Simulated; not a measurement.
Input (r2SCAN/def2-TZVPD):

Input:
```yaml
crystal:
  periodic: [false, false, false]
  atoms:
    - {symbol: Li, position_ang: [-0.00000000, -0.00000000, -1.71462722]}
    - {symbol: Cl, position_ang: [0.00000000, 0.00000000, 0.30258127]}
basis:
  gaussian:
    orbitals: def2-TZVPD
hamiltonian:
  xc: {name: r2SCAN}
magnetization: {spin_polarized: true, initial_magnetization: 2}
```

Output:

```
WARN dft: RAYON_NUM_THREADS=1 ignored (pool sized by the plan → 1); use --threads N
Functional definition: r2SCAN
integrals: 0.01 GiB planned
445 factors; their error is unknown
mean field: 0.17 GiB planned
mean field evaluation 1: about -12723.1682 eV, gradient 6.7e0 eV
mean field evaluation 2: about -12723.3345 eV, gradient 4.3e0 eV
mean field evaluation 4: about -12723.4345 eV, gradient 1.4e-1 eV
mean field evaluation 8: about -12723.4318 eV, gradient 1.5e-2 eV
mean field evaluation 16: about -12723.0455 eV, gradient 8.1e0 eV
mean field evaluation 32: about -12722.8935 eV, gradient 1.4e-3 eV
mean field -12723.43178463 eV, -467.5774938334 hartree, gradient 3.0e-5 eV, S^2 2.005830; 6 other end points of the search recorded, 0 dependent functions left out
reference -12723.43181231 eV, -467.5774948506 hartree; 11, 9 occupied and 52, 54 virtual orbitals, 445 factors
Total energy: -12723.43181231 eV, -467.5774948506 hartree
```
